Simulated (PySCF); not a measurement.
## Distorted geometries of La(CN)3

La(CN)3 (singlet). PySCF 2.14.0, RKS r2SCAN, La lcecp-1-SVP with ECP46, C def2-SVP, N def2-SVP; non-relativistic Hamiltonian with scalar-relativistic core potentials where named; density fitting; no spin-orbit coupling. Relaxed geometry:

```xyz
7

La    0.0000    0.0000    0.3614
C     2.4194    0.0000   -0.1823
N     3.5835    0.0000   -0.3206
C    -1.2097    2.0953   -0.1823
N    -1.7917    3.1034   -0.3206
C    -1.2097   -2.0953   -0.1823
N    -1.7917   -3.1034   -0.3206
```

Question: Order these distorted geometries by energy above the relaxed one, lowest first.
A.
```xyz
7

La   -0.0924   -0.0454    0.3130
C     2.4361   -0.0667   -0.0900
N     3.5790   -0.0146   -0.3745
C    -1.1557    2.1702   -0.1098
N    -1.8456    3.1555   -0.3243
C    -1.1664   -2.0326   -0.2173
N    -1.7550   -3.1664   -0.3443
```
B.
```xyz
7

La    0.1431   -0.1792    0.3834
C     2.4342    0.0253   -0.2483
N     3.5471   -0.0481   -0.4377
C    -1.2276    2.1444   -0.0931
N    -1.7660    3.1492   -0.3674
C    -1.2714   -2.0577   -0.1031
N    -1.8593   -3.0339   -0.2811
```
C.
```xyz
7

La    0.0834   -0.0392    0.5131
C     2.5217    0.0617   -0.3166
N     3.6524    0.0057   -0.3265
C    -1.2023    2.0877   -0.3164
N    -1.9602    3.0923   -0.2523
C    -1.2128   -2.0006   -0.0735
N    -1.8823   -3.2077   -0.3749
```

Answer: B (0.51 eV), A (0.89 eV), C (2.71 eV).

Question: Which forces (eV/Å) act in the one that lies 0.89 eV up?

Answer: 
```
La   1.73  1.75  0.44
C    0.11  0.02 -0.13
N   -0.73 -0.04  0.22
C   -2.89  3.74 -0.91
N    2.78 -3.87  0.87
C   -5.10 -9.46 -1.41
N    4.10  7.86  0.91
```
Forces carry noise of the integration grid, about 0.01 to 0.03 eV/Å.

No frequency check is given that shows the relaxed geometry to be a minimum.

Run times: 4 timed runs behind this (inputs of 7 atoms) took 8.1 to 86 s of wall time each, on 2 threads of Arm Neoverse V1. The hosts were shared, so the times are rough.
